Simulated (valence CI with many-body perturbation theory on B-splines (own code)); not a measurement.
Values are calculated unless marked as measured or tabulated.
**At LXXXI: what each term of the Hamiltonian does**

Level of theory: relativistic CI+MBPT: three valence electrons over a frozen Dirac-Fock core [He], radial functions for each j: 11 s, 11 p, 9 d, 7 f, 5 g, 2 h, 1 i, with the one-electron correlation potential Σ1 (screened to all orders), the two-electron term Σ2, the three-electron term Σ3, Breit, model QED; selected single and double excitations, second order for the rest (own B-spline code, finite nucleus).

The last digits are not significant, and no measured levels were compared; by estimate large intervals hold to a few tenths of a per cent, small ones and those within an open d or f shell to about a per cent.

Each rung adds one term. CI alone is the Dirac-Coulomb CI over the frozen core; QED comes last and gives the full result, which names the levels. Energies are above (2s^2 2p1/2) J=1/2 on the same rung, in Ry.

Levels are named by their leading jj configuration (3d3/2^4 stands for four electrons in 3d with j = 3/2), which in mixed levels can hold well under half, so a name can repeat and another be missing. Letters in brackets count levels of one name in rising energy.

```tsv
Level	CI alone	+ Σ1	+ Σ2	+ Σ3	+ Breit	Full
(2s 2p1/2^2) J=1/2	25.5	25.5	25.4	25.4	27.9	25.7
(2s^2 2p3/2) J=3/2	207.4	207.5	207.4	207.4	204.8	205.0
(2s 2p1/2 2p3/2) J=3/2 [a]	225.7	225.7	225.7	225.7	225.3	223.2
(2s 2p1/2 2p3/2) J=5/2	230.1	230.1	230.1	230.1	228.4	226.4
(2s 2p1/2 2p3/2) J=1/2	235.5	235.5	235.5	235.5	235.1	233.1
(2s 2p1/2 2p3/2) J=3/2 [b]	236.2	236.2	236.2	236.2	235.2	233.1
(2p1/2^2 2p3/2) J=3/2	262.2	262.1	262.1	262.1	263.7	259.5
(2s 2p3/2^2) J=5/2	435.1	435.1	435.1	435.1	431.4	429.5
(2s 2p3/2^2) J=1/2	443.6	443.6	443.6	443.6	441.1	439.3
(2s 2p3/2^2) J=3/2	444.4	444.5	444.4	444.4	441.2	439.3
(2p1/2 2p3/2^2) J=3/2	465.1	465.1	465.1	465.1	464.0	459.9
(2p1/2 2p3/2^2) J=5/2	467.9	467.9	467.9	467.9	465.7	461.6
(2p1/2 2p3/2^2) J=1/2	471.7	471.7	471.6	471.6	470.9	466.8
(2p3/2^3) J=3/2	676.3	676.3	676.3	676.3	672.7	668.7
(2s^2 3s) J=1/2	1091.4	1091.5	1091.5	1091.5	1088.0	1088.5
(2s^2 3p1/2) J=1/2	1099.8	1099.8	1099.8	1099.8	1097.0	1096.8
(2s 2p1/2 3s) J=1/2 [a]	1108.8	1108.8	1108.8	1108.8	1107.4	1105.7
(2s 2p1/2 3s) J=3/2	1111.8	1111.8	1111.8	1111.8	1109.8	1108.1
(2s 2p1/2 3s) J=1/2 [b]	1114.4	1114.4	1114.4	1114.4	1112.7	1111.0
```

Problem. How does the ionisation energy move along the ladder, and which term matters most?

Solution. CI alone 26135, + Σ1 26136, + Σ2 26135, + Σ3 26135, + Breit 26081, + QED 26077 eV. The largest step is Breit, -55 eV. NIST lists 26090 ± 150 eV (theoretical).

Time and hardware: the calculation behind this took 84 s (wall time) on one thread of AMD EPYC 9R45 (Zen 5). The host was shared, so the time is rough.
